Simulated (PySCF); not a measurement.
The calculation used PySCF 2.14.0, delta-SCF UKS SCAN, pcX-2 on the ionised atom, pcseg-1 elsewhere, spin-free X2C. Geometries: PBE0-D3(BJ)/def2-SVP; isolated species, one conformer each. Values against the vacuum level.

Problem. Rank by computed C 1s binding energy, lowest first.
A. C4 in `[F:1][CH2:2][C@H:3]1[CH:4]=[N:5]1`
B. C2 in `[F:1][CH2:2][C:3]1=[N:4][CH2:5]1`
C. C2 in `[CH3:1][CH2:2][S-:3]`
D. C1 in `[CH3:1][C@@H:2]([F:3])[C:4]#[N:5]`
E. C1 in `[CH3:1][N+:2]([CH3:3])([CH3:4])[CH2:5][O:6][CH:7]([F:8])[F:9]`

Solution. C (285.58 eV), D (291.90 eV), A (292.75 eV), B (294.22 eV), E (297.16 eV).

From the lowest up, the atoms are bonded to: S, C and 2 H in a species of charge -1 (285.58); C and 3 H (291.90); N (double bond), C and H (292.75); F, C and 2 H (294.22); N and 3 H in a species of charge +1 (297.16).

Problem. Rank by computed F 1s binding energy, lowest first.
A. Fluorine in `FC[C@H]1C=N1`
B. Fluorine in `C[N+](C)(C)COC(F)F`
C. Fluorine in `C[C@H](C#N)F`

Solution. A (692.50 eV), C (693.29 eV), B (697.59 eV).

The highest is bonded to C in a species of charge +1, the lowest to C; the range is 5.09 eV.

Problem. Order these sites by rising N 1s binding energy.
A. Nitrogen in `C[N+](C)(C)COC(F)F`
B. Nitrogen in `C[C@@H](F)C#N`
C. Nitrogen in `FCC1=NC1`

Solution. C (405.31 eV), B (405.81 eV), A (413.17 eV).

The highest is bonded to 4 C in a species of charge +1, the lowest to C (double bond) and C; the range is 7.86 eV.

1 of these hole states is spin-contaminated (⟨S²⟩ 0.92, against 0.75; counted from 0.85) and less certain. The basis sets have no added diffuse functions, a weakness for anions.

Time and hardware: 5 timed runs behind this (inputs of 8 to 21 atoms) took 9.2 s to 4.1 min of wall time each (median 22 s), on one thread of Arm Neoverse V1 or Arm Neoverse V2 (where recorded). Some hosts were shared with other jobs, which can slow a run.
